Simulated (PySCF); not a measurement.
CH, charge +1, singlet, at a GFN2-xTB geometry (a state made from the parent by changing its charge), with bond 2-1 at 1.5 times its length; PySCF with B3LYP/STO-3G.

The PySCF input:
```python
from pyscf import gto, scf, dft

mol = gto.M(
    atom='''
C    -0.00000000   -0.00000000   -0.17147693
H     0.00000000    0.00000000    1.62903082
''',
    basis='sto-3g',
    charge=1,
    verbose=4,
)

mf = dft.RKS(mol)
mf.xc = 'b3lyp'
mf.kernel()
mo_i, mo_e, stable_i, stable_e = mf.stability(internal=True, external=True, return_status=True, nroots=6, tol=1e-6)
print('internally stable:', stable_i, ' externally stable:', stable_e)
if not stable_e:
    umf = mf.to_uhf() if not hasattr(mf, 'xc') else mf.to_uks()
    umf.scf_summary = {}
    umf.kernel(umf.make_rdm1(mo_e, umf.mo_occ))
```

Output, abridged:

```
PySCF version 2.14.0

[INPUT] verbose = 4
[INPUT] num. atoms = 2
[INPUT] num. electrons = 6
[INPUT] charge = 1
[INPUT] spin (= nelec alpha-beta = 2S) = 0
[INPUT] symmetry False subgroup None
[INPUT] Mole.unit = angstrom
[INPUT] Symbol           X                Y                Z      unit          X                Y                Z       unit  Magmom
[INPUT]  1 C      0.000000000000   0.000000000000  -0.171476930000 AA    0.000000000000   0.000000000000  -0.324044434381 Bohr   0.0
[INPUT]  2 H      0.000000000000   0.000000000000   1.629030820000 AA    0.000000000000   0.000000000000   3.078422098276 Bohr   0.0

nuclear repulsion = 1.7634266031457
number of shells = 4
number of NR pGTOs = 18
number of NR cGTOs = 6
basis = sto-3g
ecp = {}

******** <class 'pyscf.dft.rks.RKS'> ********
method = RKS
initial guess = minao
damping factor = 0
level_shift factor = 0
DIIS = <class 'pyscf.scf.diis.CDIIS'>
diis_start_cycle = 1
diis_space = 8
diis_damp = 0
SCF conv_tol = 1e-09
SCF conv_tol_grad = None
SCF max_cycles = 50
direct_scf = True
direct_scf_tol = 1e-13
XC library pyscf.dft.libxc version 7.1.2
    S. Lehtola, C. Steigemann, M. J. T. Oliveira, and M. A. L. Marques,  SoftwareX 7, 1–5 (2018)
XC functionals = b3lyp
    P. J. Stephens, F. J. Devlin, C. F. Chabalowski, and M. J. Frisch,  J. Phys. Chem. 98, 11623 (1994)
radial grids:
    Treutler-Ahlrichs [JCP 102, 346 (1995); DOI:10.1063/1.469408] (M4) radial grids

becke partition: Becke, JCP 88, 2547 (1988); DOI:10.1063/1.454033
pruning grids: <function nwchem_prune>
grids dens level: 3
symmetrized grids: False
atomic radii adjust function: <function treutler_atomic_radii_adjust>
small_rho_cutoff = 0
Set gradient conv threshold to 3.16228e-05
Initial guess from minao.
tot grids = 23928
init E= -37.6528597160413
cycle= 1 E= -37.4212591266153  delta_E= 0.232  |g|= 0.461  |ddm|= 1.48
cycle= 2 E= -37.4302476030073  delta_E= -0.00899  |g|= 0.311  |ddm|= 1.77
cycle= 3 E= -37.5580746313197  delta_E= -0.128  |g|= 0.0485  |ddm|=  1.1
cycle= 4 E= -37.5596019449531  delta_E= -0.00153  |g|= 0.00306  |ddm|= 0.106
cycle= 5 E= -37.559608482858  delta_E= -6.54e-06  |g|= 0.000193  |ddm|= 0.00767
cycle= 6 E= -37.559608504671  delta_E= -2.18e-08  |g|= 3.7e-05  |ddm|= 0.000305
cycle= 7 E= -37.5596085055662  delta_E= -8.95e-10  |g|= 1.16e-06  |ddm|= 7.16e-05
Extra cycle  E= -37.5596085055645  delta_E= 1.72e-12  |g|= 1.98e-06  |ddm|= 6.35e-06
converged SCF energy = -37.5596085055645
rhf_internal: lowest eigs of H = [0.29214749 0.29214749 2.30824731 2.56389439 2.56389439 3.18382441]
<class 'pyscf.dft.rks.RKS'> wavefunction is stable in the internal stability analysis
rhf_real2complex: lowest eigs of H = [ 0.04196069  0.21130232  0.35157056  0.5076696   9.95319329 10.15250765]
<class 'pyscf.dft.rks.RKS'> wavefunction is stable in the real -> complex stability analysis
rhf_external: lowest eigs of H = [-3.01166030e-02  6.76897006e-03  1.87056568e-01  4.40942781e-01
  9.91291003e+00  1.01341238e+01]
<class 'pyscf.dft.rks.RKS'> wavefunction has an RHF/RKS -> UHF/UKS instability
internally stable: True  externally stable: False

******** <class 'pyscf.dft.uks.UKS'> ********
method = UKS
initial guess = minao
damping factor = 0
level_shift factor = 0
DIIS = <class 'pyscf.scf.diis.CDIIS'>
diis_start_cycle = 1
diis_space = 8
diis_damp = 0
SCF conv_tol = 1e-09
SCF conv_tol_grad = None
SCF max_cycles = 50
direct_scf = True
direct_scf_tol = 1e-13
number electrons alpha = 3  beta = 3
XC library pyscf.dft.libxc version 7.1.2
    S. Lehtola, C. Steigemann, M. J. T. Oliveira, and M. A. L. Marques,  SoftwareX 7, 1–5 (2018)
XC functionals = b3lyp
    P. J. Stephens, F. J. Devlin, C. F. Chabalowski, and M. J. Frisch,  J. Phys. Chem. 98, 11623 (1994)
radial grids:
    Treutler-Ahlrichs [JCP 102, 346 (1995); DOI:10.1063/1.469408] (M4) radial grids

becke partition: Becke, JCP 88, 2547 (1988); DOI:10.1063/1.454033
pruning grids: <function nwchem_prune>
grids dens level: 3
symmetrized grids: False
atomic radii adjust function: <function treutler_atomic_radii_adjust>
small_rho_cutoff = 0
Set gradient conv threshold to 3.16228e-05
init E= -37.5276982083521
cycle= 1 E= -37.536551848783  delta_E= -0.00885  |g|= 0.114  |ddm|= 0.578
cycle= 2 E= -37.5314847318922  delta_E= 0.00507  |g|= 0.118  |ddm|= 0.548
cycle= 3 E= -37.5580169849063  delta_E= -0.0265  |g|= 0.0196  |ddm|= 0.352
cycle= 4 E= -37.5601994001843  delta_E= -0.00218  |g|= 0.0106  |ddm|= 0.119
cycle= 5 E= -37.5618126005625  delta_E= -0.00161  |g|= 0.00593  |ddm|= 0.16
cycle= 6 E= -37.5621841147565  delta_E= -0.000372  |g|= 0.00495  |ddm|= 0.072
cycle= 7 E= -37.5623675268547  delta_E= -0.000183  |g|= 0.00412  |ddm|= 0.0595
cycle= 8 E= -37.562454251217  delta_E= -8.67e-05  |g|= 0.00282  |ddm|= 0.04
cycle= 9 E= -37.5624422081697  delta_E= 1.2e-05  |g|= 0.00319  |ddm|= 0.00497
cycle= 10 E= -37.5625340589317  delta_E= -9.19e-05  |g|= 0.00319  |ddm|= 0.0657
cycle= 11 E= -37.5625746346347  delta_E= -4.06e-05  |g|= 0.00132  |ddm|= 0.0446
cycle= 12 E= -37.56258239761  delta_E= -7.76e-06  |g|= 0.00079  |ddm|= 0.0198
cycle= 13 E= -37.5625854784531  delta_E= -3.08e-06  |g|= 0.000209  |ddm|= 0.0182
cycle= 14 E= -37.5625855754656  delta_E= -9.7e-08  |g|= 6.74e-05  |ddm|= 0.0014
cycle= 15 E= -37.5625856073718  delta_E= -3.19e-08  |g|= 2.99e-05  |ddm|= 0.00156
cycle= 16 E= -37.562585613097  delta_E= -5.73e-09  |g|= 7.34e-06  |ddm|= 0.00122
cycle= 17 E= -37.5625856134094  delta_E= -3.12e-10  |g|= 2.72e-06  |ddm|= 0.000189
Extra cycle  E= -37.5625856133929  delta_E= 1.65e-11  |g|= 4.48e-06  |ddm|= 1.54e-05
converged SCF energy = -37.5625856133929  <S^2> = 0.36050772  2S+1 = 1.5626999
```
